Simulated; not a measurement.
Reaction (ligand exchange at a B–O bond): `CBOC=[Se]` + `O[SiH2][SiH3]` → `CBO[SiH2][SiH3]` + `OC=[Se]`

Gas-phase electronic energies from the program, PBE0-D4/def2-TZVP geometries. CBS: MP2 limit from def2 TZ/QZ plus the TZ coupled-cluster correction, frozen cores. DFT in def2-TZVPP. B3LYP here is the variant with VWN-RPA as its local correlation; programs differ in this. For Se outer-core shells are correlated without core-valence functions, which leaves a few kJ/mol of doubt a bond. Scalar relativity is left out up to krypton. Each species was taken in one conformer, which may not be the lowest.

| level | ΔE (kJ/mol) | difference from CCSD(T)/CBS |
| --- | --- | --- |
| PBE-D4 | -18.4 | -4.5 |
| ωB97X-V | -17.6 | -3.7 |
| ωB97M-V | -17.8 | -3.9 |
| B2PLYP | -15.9 | -2.0 |
| PBE | -17.6 | -3.7 |
| r2SCAN | -17.4 | -3.5 |
| B3LYP | -17.3 | -3.4 |
| HF/def2-TZVPP | -17.5 | -3.6 |
| MP2/def2-TZVPP | -14.0 | -0.1 |
| SCS-MP2/def2-TZVPP | -15.4 | -1.5 |
| CCSD(T)/def2-TZVPP | -15.0 | -1.1 |
| HF/def2-QZVPP | -18.2 | -4.3 |
| MP2/def2-QZVPP | -13.6 | 0.3 |
| SCS-MP2/def2-QZVPP | -15.0 | -1.1 |
| HF/CBS(def2) | -18.3 | -4.4 |
| CCSD/CBS(def2) | -14.7 | -0.8 |
| CCSD(T)/CBS | -13.9 | 0 |

Largest T1 diagnostic among the species: 0.017.

CCSD(T)/CBS has its own doubt, a few kJ/mol and more with outer-core shells, so smaller differences from it don't rank the levels.

Wall times of runs on species here (5 to 14 atoms): PBE-D4/def2-TZVPP single point (4 runs), 1.4 to 3.7 s each; PBE0-D4/def2-TZVP vibrational analysis (3 runs), 39 s to 4.1 min each. They ran on 2 to 4 threads of various AMD EPYC, Arm Neoverse and Intel Xeon processors. The hosts were shared, so the times are rough. The program was a development build.
